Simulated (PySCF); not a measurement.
Match the calculated data to a structure.

All candidates are C6H13N.

| technique | computed result |
| --- | --- |
| UV, strongest line | among the 8 lowest singlet transitions: S4 at 6.68 eV (186 nm, f = 0.052) [TDDFT PBE0/def2-SVPD] |
| Rotational structure | rotational constants A, B, C: 7.519, 1.294, 1.197 GHz [GFN2-xTB] |
| Triplet | lowest triplet excitation (Tamm–Dancoff): 5.76 eV [TDA PBE0/def2-SVPD] |
| Dipole | 0.87 D [PBE0/def2-SVPD] |
| Polarisability | 80.2 au [PBE0/def2-SVPD] |
| UV, first state | lowest singlet excitation: 5.98 eV (207 nm, f = 0.008) [TDDFT PBE0/def2-SVPD] |

Electronic properties: PySCF, gas phase, density fitting. Levels stand in brackets. Isolated species at its GFN2-xTB geometry (one conformer only).

Question: Which candidate is it?
A. `C=CCC(C)(C)N`
B. `CCNC1CCC1`
C. `C=CCCNCC`
D. `CC/C=N\CCC`

Answer: B. It is `CCNC1CCC1`. Numbering: `[CH3:1][CH2:2][NH:3][CH:4]1[CH2:5][CH2:6][CH2:7]1`. Its formula, C6H13N, gives 1 degree of unsaturation: 1 ring and 0 π bonds in the structure found. The optimised geometry has point group C1 and is an asymmetric top.

The others, at the same levels:
- `C=CCC(C)(C)N` fails: its computed lowest singlet excitation is 6.18 eV (201 nm, f = 0.019) (against 5.98 eV), lowest triplet excitation (Tamm–Dancoff) is 4.42 eV (against 5.76 eV) and strongest line among the 8 lowest singlet transitions is S6 at 7.41 eV (167 nm, f = 0.276) (against S4 at 6.68 eV).
- `C=CCCNCC` fails: its computed lowest singlet excitation is 5.55 eV (223 nm, f = 0.012) (against 5.98 eV), lowest triplet excitation (Tamm–Dancoff) is 4.47 eV (against 5.76 eV) and strongest line among the 8 lowest singlet transitions is S8 at 7.47 eV (166 nm, f = 0.186) (against S4 at 6.68 eV).
- `CC/C=N\CCC` fails: its computed lowest singlet excitation is 4.74 eV (262 nm, f = 0.003) (against 5.98 eV), lowest triplet excitation (Tamm–Dancoff) is 3.98 eV (against 5.76 eV) and static isotropic polarisability is 82.9 au (against 80.2 au).

Each candidate is one conformer, not necessarily the lowest. The conformers computed, where there is a choice (atom-mapped SMILES and torsion angles):
- `[CH3:1][CH2:2][NH:3][CH:4]1[CH2:5][CH2:6][CH2:7]1`: C1–C2–N3–C4 179°, C2–N3–C4–C5 -179°
- `[CH2:1]=[CH:2][CH2:3][C:4]([CH3:5])([CH3:6])[NH2:7]`: C1–C2–C3–C4 116°, C2–C3–C4–C5 65°, H–N7–C4–C3 64°, H–N7–C4–C3 -177°
- `[CH2:1]=[CH:2][CH2:3][CH2:4][NH:5][CH2:6][CH3:7]`: C1–C2–C3–C4 116°, C2–C3–C4–N5 -69°, C3–C4–N5–C6 176°, C4–N5–C6–C7 -179°
- `[CH3:1][CH2:2]/[CH:3]=[N:4]\[CH2:5][CH2:6][CH3:7]`: C1–C2–C3–N4 -179°, C3–N4–C5–C6 110°, N4–C5–C6–C7 60°

Timing: 4 timed runs behind this (TDDFT PBE0/def2-SVPD; inputs of 20 atoms) needed 58 to 81 s of wall time each, on one thread of various Arm Neoverse and Intel Xeon processors (where recorded). Some hosts were shared with other jobs, which can slow a run.
